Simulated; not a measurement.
Kinetic energies: the exact non-interacting value of the Kohn-Sham orbitals and orbital-free approximations, as 100 (|E| - |E exact|)/|E exact|, negative where the magnitude is too small. Species: In3+ [Kr] 4d10; Cr21+ [He] 2s1; Sb [Kr] 4d10 5s2 5p3; Pd [Kr] 4d10; Am2+ [Rn] 5f7. All-electron calculation, non-relativistic Kohn-Sham, LDA (Slater exchange, Perdew-Wang correlation), spin-polarised, spherical densities, point nucleus. Program: a radial shooting solver on a logarithmic mesh with Libxc functionals. Every spin shell is full or empty, so the densities are truly spherical. Functionals are evaluated on that one density, not self-consistently.

| functional | In3+ | Cr21+ | Sb | Pd | Am2+ |
|---|---|---|---|---|---|
| exact (hartree) | 5732.10 | 621.649 | 6306.91 | 4932.23 | 27681.9 |
| Thomas-Fermi | -5.32 | -9.95 | -5.26 | -5.43 | -4.35 |
| von Weizsacker | -58.19 | -7.36 | -58.76 | -57.34 | -66.61 |
| TF + vW | +36.48 | +82.68 | +35.98 | +37.23 | +29.04 |
| TF + vW/9 | -0.68 | +0.34 | -0.68 | -0.69 | -0.64 |
| TF + vW/5 | +3.04 | +8.57 | +2.99 | +3.10 | +2.33 |
| APBEK | +0.12 | +0.10 | +0.12 | +0.12 | +0.06 |
| revAPBEK | +0.30 | +0.90 | +0.29 | +0.31 | +0.18 |
| Perdew 92 | -0.67 | +0.36 | -0.67 | -0.68 | -0.64 |
| Thakkar | -0.57 | +0.32 | -0.58 | -0.55 | -0.81 |
| Pearson | -0.93 | -4.09 | -0.91 | -0.95 | -0.78 |
| LKT | +19.32 | +54.54 | +19.01 | +19.77 | +14.92 |
| PG1 | +15.19 | +47.36 | +14.92 | +15.55 | +11.61 |
| Ernzerhof | -0.39 | +3.15 | -0.41 | -0.40 | -0.45 |

Timing: 5 timed runs behind this needed 0.05 to 0.25 s of wall time each (median 0.17 s), on one thread (processor not recorded).
